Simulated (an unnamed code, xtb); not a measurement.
PBE against B3LYP (VWN5) for C2H5FSi (SMILES C=C(F)[SiH3]), multiplicity 1. Each level is taken at its own relaxed geometries (xtb for GFN2-xTB; the unnamed code for the rest; where no basis is named, def2-TZVP; correlated levels with the program's default frozen cores; DFT functionals carry a dispersion term only where D3 is named).

The structure compared is the lowest at B3LYP (VWN5) among those that both levels reach and that pass the checks made (modes over 15 cm⁻¹, clear bonding, no singlet with degenerate open orbitals and, where defined, T1 under 0.022 for singlets or 0.03 for open shells and <S²> within 0.1 of the pure value). Its geometry at B3LYP (VWN5):

```xyz
9

C     -1.4449    -0.4010    -0.5236
C     -0.5344    -0.0856     0.3855
F     -0.9136    -0.0335     1.7001
Si     1.2839     0.3186     0.1173
H     -1.1713    -0.4490    -1.5680
H     -2.4707    -0.6157    -0.2488
H      1.5592     0.2275    -1.3337
H      2.1237    -0.6468     0.8616
H      1.5681     1.6855     0.6097
```
Charge 0, spin multiplicity 1.

| quantity | GFN2-xTB | PBE | B3LYP (VWN5) | MP2 |
|---|---|---|---|---|
| Cs saddle (mode on H atoms) above the Cs minimum (kcal/mol) | 0.5 | (withheld) | 1.8 | - |
| CC(F)=[SiH2] (Cs) above C=C(F)[SiH3] (Cs) (kcal/mol) | 17.2 | (withheld) | 22.2 | - |
| mean C–C bond (Å) | 1.322 | (withheld) | 1.325 | 1.332 |
| mean C–H bond (Å) | 1.076 | (withheld) | 1.082 | 1.082 |
| mean C–Si bond (Å) | 1.896 | (withheld) | 1.882 | 1.880 |
| mean F–C bond (Å) | 1.362 | (withheld) | 1.369 | 1.363 |
| mean Si–H bond (Å) | 1.462 | (withheld) | 1.480 | 1.476 |
| highest mode (cm⁻¹) | 3157 | (withheld) | 3244 | 3297 |
| harmonic zero-point energy (kcal/mol) | 35.64 | 35.87 | 37.06 | 37.65 |

Estimate the withheld PBE values from the levels shown.


- Cs saddle (mode on H atoms) above the Cs minimum (kcal/mol), PBE: 1.7
- CC(F)=[SiH2] (Cs) above C=C(F)[SiH3] (Cs) (kcal/mol), PBE: 18.0
- mean C–C bond (Å), PBE: 1.334
- mean C–H bond (Å), PBE: 1.090
- mean C–Si bond (Å), PBE: 1.887
- mean F–C bond (Å), PBE: 1.374
- mean Si–H bond (Å), PBE: 1.493
- highest mode (cm⁻¹), PBE: 3183

PBE − B3LYP (VWN5): Cs saddle (mode on H atoms) above the Cs minimum (kcal/mol) -0.1; CC(F)=[SiH2] (Cs) above C=C(F)[SiH3] (Cs) (kcal/mol) -4.2; mean C–C bond (Å) +0.009; mean C–H bond (Å) +0.008; mean C–Si bond (Å) +0.005; mean F–C bond (Å) +0.005; mean Si–H bond (Å) +0.013; highest mode (cm⁻¹) -61; harmonic zero-point energy (kcal/mol) -1.19.

A dash: that level gave no like point that passes the checks.

Energy differences are electronic, without zero-point terms. The ab initio and DFT runs are restricted. MP2 started from a stationary point reached with B3LYP (VWN5)/def2-TZVP. Only some starts were tried; other isomers or loose complexes may lie lower. Modes are matched by rank, not by symmetry. 

B3LYP (VWN5) is itself an approximate functional, so these are differences between two approximations. Differences are taken before rounding.
Bonds are judged by distance (1.2 times the sum of covalent radii, 1.32 for bridging hydrogen, 1.5 where pieces are held stiffly; atoms across a flat four-ring of two O, N, S or halogen bridges, and doubly bridged s-block atoms, are not joined).
